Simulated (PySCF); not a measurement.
Which setting was changed?

Settings: PySCF, density fitting, no solvent, no relativity; the PBE0-D3(BJ)/def2-SVP geometry of a molecule is the same in every run. Shieldings use GIAOs. All basis functions are spherical. Starting from PBE0/cc-pVDZ, one thing was changed at a time: the basis to 6-31G*, the basis to aug-cc-pVDZ, the basis to pcSseg-0, the basis to 6-311+G(2d,p).

Changes against PBE0/cc-pVDZ in 4 molecules:

```json
{"molecule": "CN([SiH3])[SiH2]O", "changed to": "6-31G*", "mean 13C shielding (ppm)": "-1.3", "HOMO energy (eV)": "+0.01", "mean 1H shielding (ppm)": "+0.48"}
{"molecule": "CN([SiH3])[SiH2]O", "changed to": "aug-cc-pVDZ", "mean 13C shielding (ppm)": "-0.6", "HOMO energy (eV)": "-0.13", "mean 1H shielding (ppm)": "-0.12"}
{"molecule": "CN([SiH3])[SiH2]O", "changed to": "pcSseg-0", "mean 13C shielding (ppm)": "-7.5", "HOMO energy (eV)": "-0.05", "mean 1H shielding (ppm)": "+1.29"}
{"molecule": "CN([SiH3])[SiH2]O", "changed to": "6-311+G(2d,p)", "mean 13C shielding (ppm)": "-9.4", "HOMO energy (eV)": "-0.19", "mean 1H shielding (ppm)": "-0.01"}
{"molecule": "[SiH3]/C=C(\\[SiH3])Cl", "changed to": "6-31G*", "mean 13C shielding (ppm)": "+3.6", "HOMO energy (eV)": "+0.04", "mean 1H shielding (ppm)": "+0.53"}
{"molecule": "[SiH3]/C=C(\\[SiH3])Cl", "changed to": "aug-cc-pVDZ", "mean 13C shielding (ppm)": "-1.0", "HOMO energy (eV)": "-0.09", "mean 1H shielding (ppm)": "-0.10"}
{"molecule": "[SiH3]/C=C(\\[SiH3])Cl", "changed to": "pcSseg-0", "mean 13C shielding (ppm)": "-9.7", "HOMO energy (eV)": "-0.19", "mean 1H shielding (ppm)": "+1.41"}
{"molecule": "[SiH3]/C=C(\\[SiH3])Cl", "changed to": "6-311+G(2d,p)", "mean 13C shielding (ppm)": "-15.6", "HOMO energy (eV)": "-0.11", "mean 1H shielding (ppm)": "-0.08"}
{"molecule": "ClC1[SiH2]C[SiH2]1", "changed to": "6-31G*", "mean 13C shielding (ppm)": "-0.4", "HOMO energy (eV)": "0.00", "mean 1H shielding (ppm)": "+0.61"}
{"molecule": "ClC1[SiH2]C[SiH2]1", "changed to": "aug-cc-pVDZ", "mean 13C shielding (ppm)": "-2.0", "HOMO energy (eV)": "-0.11", "mean 1H shielding (ppm)": "-0.08"}
{"molecule": "ClC1[SiH2]C[SiH2]1", "changed to": "pcSseg-0", "mean 13C shielding (ppm)": "+2.5", "HOMO energy (eV)": "-0.23", "mean 1H shielding (ppm)": "+1.54"}
{"molecule": "ClC1[SiH2]C[SiH2]1", "changed to": "6-311+G(2d,p)", "mean 13C shielding (ppm)": "-10.3", "HOMO energy (eV)": "-0.13", "mean 1H shielding (ppm)": "-0.01"}
{"molecule": "C[Si@H](O)[SiH2]N", "changed to": "6-31G*", "mean 13C shielding (ppm)": "-3.0", "HOMO energy (eV)": "+0.04", "mean 1H shielding (ppm)": "+0.57"}
{"molecule": "C[Si@H](O)[SiH2]N", "changed to": "aug-cc-pVDZ", "mean 13C shielding (ppm)": "-1.2", "HOMO energy (eV)": "-0.27", "mean 1H shielding (ppm)": "-0.08"}
{"molecule": "C[Si@H](O)[SiH2]N", "changed to": "pcSseg-0", "mean 13C shielding (ppm)": "-2.8", "HOMO energy (eV)": "+0.18", "mean 1H shielding (ppm)": "+1.52"}
{"molecule": "C[Si@H](O)[SiH2]N", "changed to": "6-311+G(2d,p)", "mean 13C shielding (ppm)": "-10.1", "HOMO energy (eV)": "-0.30", "mean 1H shielding (ppm)": "+0.03"}
```

For `[SiH3]/C=C(/[SiH3])Cl` the PBE0/cc-pVDZ run gave mean 13C shielding 48.0 ppm, HOMO energy -7.65 eV, mean 1H shielding 26.74 ppm. The changed runs lost their labels:

| run | mean 13C shielding (ppm) | HOMO energy (eV) | mean 1H shielding (ppm) |
| --- | --- | --- | --- |
| A | 47.1 | -7.74 | 26.64 |
| B | 51.5 | -7.62 | 27.27 |
| C | 32.3 | -7.76 | 26.67 |
| D | 37.5 | -7.85 | 28.10 |

Task: Which run belongs to which change?

Result: A: aug-cc-pVDZ; B: 6-31G*; C: 6-311+G(2d,p); D: pcSseg-0.

| run | change of mean 13C shielding (ppm), here / mean of the others | change of HOMO energy (eV), here / mean of the others | change of mean 1H shielding (ppm), here / mean of the others | next best match |
| --- | --- | --- | --- | --- |
| A | -0.9 / -1.2 | -0.09 / -0.15 | -0.10 / -0.09 | 6-311+G(2d,p) |
| B | +3.5 / -0.3 | +0.03 / +0.02 | +0.53 / +0.55 | 6-311+G(2d,p) |
| C | -15.7 / -11.4 | -0.11 / -0.18 | -0.07 / -0.02 | aug-cc-pVDZ |
| D | -10.5 / -4.4 | -0.20 / -0.07 | +1.36 / +1.44 | 6-31G* |

Each run is given to the change whose mean effect on the other molecules lies nearest, every quantity measured in units of its scatter between molecules.

Task: Would one quantity have been enough? Give each run to the change with the nearest mean effect on that quantity alone.

Result: mean 13C shielding: 3 of 4 runs rightly; mean 1H shielding: 3 of 4 runs rightly; HOMO energy: 1 of 4 runs rightly.

Only sets that this rule tells apart clearly are shown.

Wall time of the runs with 12 to 14 atoms in the input: PBE0/pcSseg-0 NMR shielding (5 runs), 5 to 6.3 s each; PBE0/6-31G* NMR shielding (5 runs), 8.2 to 9.5 s each; PBE0/cc-pVDZ NMR shielding (5 runs), 9.7 to 13 s each; PBE0/6-311+G(2d,p) NMR shielding (5 runs), 20 to 25 s each; PBE0/aug-cc-pVDZ NMR shielding (5 runs), 22 to 26 s each. They ran on one thread of Arm Neoverse V1 or Arm Neoverse V2. This isn't a like-for-like benchmark. The hosts were shared with other jobs.
